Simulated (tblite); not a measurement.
Compound: C3H7BN (doublet state).
SMILES with atom numbers: `[BH2:1][N:2]([CH2:3])[CH:4]=[CH2:5]` (hydrogens: H6, H7 on B1; H8, H9 on C3; H10 on C4; H11, H12 on C5)
Bond orders are those of one Lewis drawing.

Computed with GFN2-xTB (tblite), gas phase: L-BFGS steps from a force-field or distance-geometry start until the largest atomic force falls under 0.01 eV/Å.

Step 45: E = -383.1538 eV
```
atom  x, y, z in Å  |  force x, y, z in eV/Å
B1     -1.2498    1.3101    0.2465   -0.062  -0.097  -0.010
N2     -0.5110    0.1094    0.0862    0.061   0.000  -0.001
C3     -0.9678   -0.9767   -0.5753    0.022   0.009  -0.041
C4      0.8130    0.0876    0.5547    0.061   0.050  -0.051
C5      1.8311   -0.4796   -0.0824   -0.024  -0.056   0.026
H6     -2.3070    1.3823   -0.2523    0.039   0.042   0.055
H7     -0.7617    2.1731    0.8627   -0.049   0.085   0.012
H8     -0.3972   -1.8832   -0.6075    0.067   0.014   0.024
H9     -1.9425   -0.9395   -1.0128   -0.066   0.013  -0.017
H10     0.9614    0.6446    1.4712    0.024  -0.066  -0.049
H11     2.8302   -0.4605    0.3166   -0.074   0.045   0.008
H12     1.7024   -0.9685   -1.0338    0.001  -0.040   0.044
```

Step 46: E = -383.1562 eV
```
atom  x, y, z in Å  |  force x, y, z in eV/Å
B1     -1.2544    1.3066    0.2532   -0.084  -0.099  -0.042
N2     -0.5084    0.1106    0.0846    0.072   0.026   0.023
C3     -0.9666   -0.9754   -0.5762    0.018   0.049  -0.052
C4      0.8164    0.0937    0.5478    0.079   0.028  -0.011
C5      1.8331   -0.4860   -0.0808   -0.024  -0.055   0.024
H6     -2.3150    1.3729   -0.2421    0.061   0.039   0.067
H7     -0.7732    2.1744    0.8674   -0.036   0.072   0.015
H8     -0.4009   -1.8848   -0.6125    0.071   0.025   0.029
H9     -1.9356   -0.9226   -1.0230   -0.089  -0.029  -0.026
H10     0.9725    0.6591    1.4583   -0.002  -0.057  -0.061
H11     2.8311   -0.4601    0.3224   -0.090   0.030  -0.028
H12     1.7021   -0.9892   -1.0251    0.025  -0.029   0.062
```

Step 47: E = -383.1588 eV
```
atom  x, y, z in Å  |  force x, y, z in eV/Å
B1     -1.2607    1.3005    0.2623   -0.066  -0.054  -0.050
N2     -0.5055    0.1112    0.0838    0.051   0.046   0.023
C3     -0.9640   -0.9735   -0.5799    0.009   0.076  -0.061
C4      0.8207    0.1008    0.5399    0.063  -0.004   0.021
C5      1.8341   -0.4952   -0.0783   -0.024  -0.041   0.013
H6     -2.3224    1.3685   -0.2302    0.057   0.012   0.066
H7     -0.7862    2.1739    0.8753   -0.023   0.044   0.017
H8     -0.4024   -1.8856   -0.6164    0.059   0.042   0.025
H9     -1.9278   -0.9066   -1.0375   -0.077  -0.068  -0.016
H10     0.9847    0.6776    1.4411   -0.022  -0.032  -0.051
H11     2.8311   -0.4566    0.3265   -0.077   0.004  -0.054
H12     1.6995   -1.0159   -1.0125    0.051  -0.025   0.067
```

Step 48: E = -383.1608 eV
```
atom  x, y, z in Å  |  force x, y, z in eV/Å
B1     -1.2663    1.2947    0.2701   -0.024   0.015  -0.033
N2     -0.5033    0.1115    0.0839    0.009   0.046  -0.003
C3     -0.9605   -0.9704   -0.5865    0.007   0.073  -0.058
C4      0.8240    0.1061    0.5343    0.016  -0.024   0.031
C5      1.8338   -0.5035   -0.0753   -0.018  -0.024   0.000
H6     -2.3275    1.3695   -0.2202    0.037  -0.024   0.052
H7     -0.7954    2.1712    0.8832   -0.018   0.021   0.018
H8     -0.4012   -1.8849   -0.6177    0.038   0.058   0.014
H9     -1.9219   -0.8977   -1.0505   -0.045  -0.085   0.004
H10     0.9931    0.6937    1.4259   -0.026  -0.001  -0.019
H11     2.8303   -0.4519    0.3264   -0.039  -0.019  -0.052
H12     1.6961   -1.0392   -0.9996    0.063  -0.035   0.046
```

Question: Estimate the geometry and energy of step 49. (The exact step hangs on the optimiser's Hessian estimate; all steps are aligned on step 48, rigid shifts and turns removed.)

Answer: E = -383.1623 eV, largest force 0.087 eV/Å
```
atom  x, y, z in Å  |  force x, y, z in eV/Å
B1     -1.2705    1.2907    0.2758    0.014   0.071  -0.006
N2     -0.5020    0.1123    0.0841   -0.027   0.038  -0.035
C3     -0.9562   -0.9662   -0.5948   -0.002   0.048  -0.050
C4      0.8259    0.1099    0.5311   -0.027  -0.031   0.023
C5      1.8325   -0.5101   -0.0723   -0.011  -0.012  -0.013
H6     -2.3310    1.3718   -0.2132    0.023  -0.049   0.042
H7     -0.8007    2.1667    0.8922   -0.025   0.008   0.013
H8     -0.3989   -1.8828   -0.6176    0.019   0.069   0.001
H9     -1.9180   -0.8944   -1.0604   -0.006  -0.083   0.027
H10     0.9981    0.7082    1.4136   -0.022   0.019   0.007
H11     2.8295   -0.4481    0.3232    0.004  -0.032  -0.029
H12     1.6927   -1.0589   -0.9874    0.060  -0.045   0.020
```

The energy changes by -0.0015 eV. The first-order estimate −F·Δx gives -0.0021 eV and the mean of the old and new forces, exact on a quadratic surface, -0.0015 eV. The step makes an angle of 76° with the force vector and moves no atom by more than 0.023 Å.

What follows is the cost of the whole relaxation. On an Arm Neoverse V2 with one thread (shared host), this took 0.25 s.
